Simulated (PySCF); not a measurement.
C4H5F3, SMILES CC(C(F)(F)F)=C. Heavy atoms are numbered as in [CH2:1]=[C:2]([CH3:3])[C:4]([F:5])([F:6])[F:7]. Hydrogens are named by the atom that carries them.

Coordinates come from a PBE0-D3(BJ)/def2-SVP optimisation.

The numbers are results of PBE/def2-TZVP run with PySCF, not measurements.

ESP charges are fitted to the potential on shells at 1.4 to 2.0 van der Waals radii. Atomic charges (e), one atom of each kind:

| atom | meta-Löwdin | Mulliken | ESP fit | IAO | Löwdin |
|---|---|---|---|---|---|
| C1 (CH2) | -0.25 | -0.25 | -0.55 | -0.31 | -0.15 |
| C2 | -0.02 | -0.04 | … | -0.03 | -0.22 |
| C3 (CH3) | -0.36 | -0.37 | … | -0.44 | -0.26 |
| C4 | 0.73 | 0.41 | 0.30 | 0.77 | -0.71 |
| F5 | -0.26 | -0.14 | -0.14 | -0.27 | 0.22 |
| H on C1 | 0.14 | 0.14 | … | 0.17 | 0.13 |
| H on C3 | 0.14 | 0.14 | 0.17 | 0.17 | 0.14 |

### Question
Fill in the missing entries. (Estimate from the structure and the level; the computed values follow.)

### Answer

- C2, ESP fit: 0.29
- C3 (CH3), ESP fit: -0.56
- H on C1, ESP fit: 0.21

### Question
Give the Mayer and Wiberg (Löwdin basis) orders of the bonds. (An estimate is asked for; the answer gives what the named calculation found.)

### Answer

```tsv
bond	Mayer	Wiberg
C1–C2	1.89	2.04
C2–C3	1.00	1.25
C2–C4	0.99	1.08
C4–F5	1.18	1.76
C4–F6	1.18	1.76
C4–F7	1.19	1.78
```
